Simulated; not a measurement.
Reactions of CH₁₀B₂Si₂, SMILES `B[SiH2]B[SiH2]C`.

Isolated molecules relaxed with PBE0-D4/def2-TZVP; ΔE leaves out vibrations. CBS: MP2 limit from def2 TZ/QZ plus the TZ coupled-cluster correction, frozen cores. This one scheme is used for every species. Functionals use def2-TZVPP. Each species was taken in one conformer, which may not be the lowest. Close contacts that the SMILES don't draw, and that count in the energies: O···B 1.68 Å in `BCO`; Cl···B 2.28 Å in `B[SiH2][SiH2]Cl`; Cl···B 2.10 Å in `B[SiH2][SiH2][SiH2]Cl`.

| reaction | MP2/CBS(def2) (kcal/mol) | ωB97X-V (kcal/mol) | CCSD(T)/CBS(def2) (kcal/mol) |
| --- | --- | --- | --- |
| `B[SiH2]B[SiH2]C` + NH₃ → `B[SiH2]N` + `B[SiH2]C` | -10.3 | -9.8 | -8.6 |
| `B[SiH2]B[SiH2]C` + `C1=NCO1` → `C[SiH2]C1N=CO1` + `B[SiH2]B` | -2.8 | -0.9 | -1.0 |
| `B[SiH2]B[SiH2]C` + CH₃OH → `BCO` + `C[SiH2]B[SiH3]` | -5.1 | -4.4 | -3.3 |
| `B[SiH2]B[SiH2]C` + `CNCN` → `BN(C)CN` + `C[SiH2]B[SiH3]` | -42.3 | -40.4 | -40.6 |
| `B[SiH2]B[SiH2]C` + `BO` → `B[SiH2]BO` + `B[SiH2]C` | 5.0 | 3.9 | 4.7 |
| `B[SiH2]B[SiH2]C` + `B[SiH2][SiH2]Cl` → `BB[SiH2]C` + `B[SiH2][SiH2][SiH2]Cl` | -17.8 | -17.2 | -16.5 |
| `B[SiH2]B[SiH2]C` + `CNC` → `C[SiH2]N(C)C` + `B[SiH2]B` | -15.7 | -13.4 | -13.5 |

Largest T1 diagnostic: 0.016, for `B[SiH2]BO`.

Wall-clock times of runs on species here: PBE0-D4/def2-TZVP vibrational analysis (16 runs), 7.5 s to 9.8 min each. They ran on 2 to 4 threads of various AMD EPYC, Arm Neoverse and Intel Xeon processors (where recorded), plus one NVIDIA H100 GPU for one of the runs. Some shared hosts and GPUs; development build.
